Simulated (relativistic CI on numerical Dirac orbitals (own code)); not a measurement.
Energy levels of Fl11+

Calculated at this level of theory: Dirac-Coulomb-Breit CI, orbitals from a KLI potential per configuration, a model potential for QED, unscaled Slater integrals (own radial code, finite nucleus).

CI space (outside the closed core [Xe] 4f14 5d10 5f14 6s2): 6p6 6d3, 6p6 6d2 7s, 6p6 6d2 6f, 6p6 6d2 7p, 6p5 6d4, 6p6 6d 7s 7p, 6p6 6d 6f 7s, 6p6 6d2 6g, 6p6 6d2 7d, 6p6 6d2 5g, 6p6 6d 7s2, 6p6 6f 7s2, 6p6 7s2 7p, 6p6 6g 7s2, 6p6 7s2 7d, 6p6 6d 6f2, 6p6 6f2 7s, 6p6 6f3, 6p6 6f2 7p, 6p6 6f2 6g, 6p6 6f2 7d, 6p6 6d 5g2, 6p6 5g2 7s, 6p6 5g2 6f, 6p6 5g2 7p, 6p6 5g2 6g, 6p6 5g2 7d, 6p6 6d 7p2, 6p6 7s 7p2, 6p6 6f 7p2, 6p6 7p3, 6p6 6g 7p2, 6p6 7p2 7d, 6p6 6d 5g 7s, 6p6 5g 7s2, 6p6 5g 6f 7s, 6p6 5g 7s 7p, 6p6 5g 6g 7s, 6p6 5g 7s 7d. Double excitations out of closed p, d and f shells are left out; levels of such configurations are missing from the list, as are those of other unlisted configurations, and high levels can miss mixing partners. These lack a partner that the ground configuration has and come out too high: 6p6 6d2 5g.

The lowest level is 6p6 6d3 4F_3/2, with 51 % of that term; Hund's rules for 6p6 6d3 give 4F with J = 3/2, in agreement.

| No. | Configuration | Term | J | E (cm⁻¹) | % | Lifetime (s) |
| --- | --- | --- | --- | --- | --- | --- |
| 1 | 6p6 6d3 | 4F | 3/2 | 0.0 | 51 |  |
| 2 | 6p6 6d3 | 4F | 5/2 | 38819.8 | 85 | 6.61e-04 |
| 3 | 6p6 6d3 | 4P | 3/2 | 45461.0 | 38 | 8.07e-04 |
| 4 | 6p6 6d3 | 2G | 7/2 | 50116.7 | 45 | 3.77e-02 |
| 5 | 6p6 6d3 | 4P | 1/2 | 50804.1 | 57 | 2.06e-03 |
| 6 | 6p6 6d3 | 2G | 9/2 | 51750.1 | 42 | 2.85e+01 |
| 7 | 6p6 6d3 | 4P | 5/2 | 74497.1 | 48 | 2.93e-03 |
| 8 | 6p6 6d3 | 4F | 7/2 | 88388.3 | 57 | 3.26e-04 |
| 9 | 6p6 6d3 | 4F | 9/2 | 93468.5 | 53 | 5.69e-04 |
| 10 | 6p6 6d3 | 4P | 3/2 | 97453.3 | 42 | 2.55e-04 |
| 11 | 6p6 6d3 | 2P | 1/2 | 99016.0 | 56 | 4.21e-04 |
| 12 | 6p6 6d3 | 2D | 5/2 | 104663.2 | 44 | 5.28e-04 |
| 13 | 6p6 6d3 | 2H | 11/2 | 105070.0 | 100 | 1.29e-03 |
| 14 | 6p6 6d3 | 2D | 5/2 | 110980.5 | 46 | 7.95e-04 |
| 15 | 6p6 6d3 | 2F | 7/2 | 113673.6 | 82 | 9.57e-04 |
| 16 | 6p6 6d3 | 2D | 3/2 | 130668.0 | 60 | 3.91e-04 |
| 17 | 6p6 6d3 | 2G | 9/2 | 141903.6 | 53 | 2.58e-04 |
| 18 | 6p6 6d3 | 2D | 3/2 | 156649.1 | 62 | 2.54e-04 |
| 19 | 6p6 6d3 | 2D | 5/2 | 167542.8 | 62 | 1.77e-04 |
| 20 | 6d2(3F) 7s | 4F | 3/2 | 189800.5 | 81 | 3.79e-05 |
| 21 | 6d2(3F) 7s | 4F | 5/2 | 197056.6 | 52 | 2.33e-05 |
| 22 | 6d2(3P) 7s | 4P | 1/2 | 217417.8 | 67 | 1.94e-05 |
| 23 | 6d2(3F) 7s | 4F | 7/2 | 236102.0 | 90 | 2.32e-05 |
| 24 | 6d2(3F) 7s | 4F | 5/2 | 241889.7 | 45 | 2.11e-05 |
| 25 | 6d2(3P) 7s | 4P | 3/2 | 247896.4 | 85 | 2.03e-05 |
| 26 | 6d2(1G) 7s | 2G | 9/2 | 252066.8 | 50 | 2.04e-05 |
| 27 | 6d2(3F) 7s | 2F | 5/2 | 252820.0 | 50 | 1.54e-05 |
| 28 | 6d2(1D) 7s | 2D | 3/2 | 260070.4 | 39 | 1.68e-05 |
| 29 | 6d2(1G) 7s | 2G | 7/2 | 260925.7 | 71 | 1.77e-05 |
| 30 | 6d2(3P) 7s | 2P | 1/2 | 266791.1 | 75 | 1.44e-05 |

Energies count from the lowest computed level; lifetimes are radiative, by E1, M1, E2, M2, E3 decay to levels of this space only. Percentages are summed over parent terms; the parents shown are those of the largest component, closed shells are left out there.

The mean weight of the leading LS term, summed over parents, in these 30 levels is 60 %, and that of the leading jj configuration (from the same eigenvectors) 94 %, so jj coupling describes them better and the LS labels are nominal.

At this charge energies of transitions that change n are usually good to better than 1 %, and those within a shell (Δn = 0) to a few per cent. Terms inside the open d or f shell come out 10 to 20 % too wide with unscaled integrals. Levels and lines within the n = 5 or 6 shells can be off by up to 10 % or somewhat more, and those that change n by about 2 %, since core polarisation is missing.

LS names give the leading component of a level, which can be under half, so a name can repeat, a term be missing and a line seem to break the LS rules.

The calculation behind this took 8 s (wall time) on one thread of Intel Xeon Platinum 8375C (Ice Lake). The host was shared with other jobs.
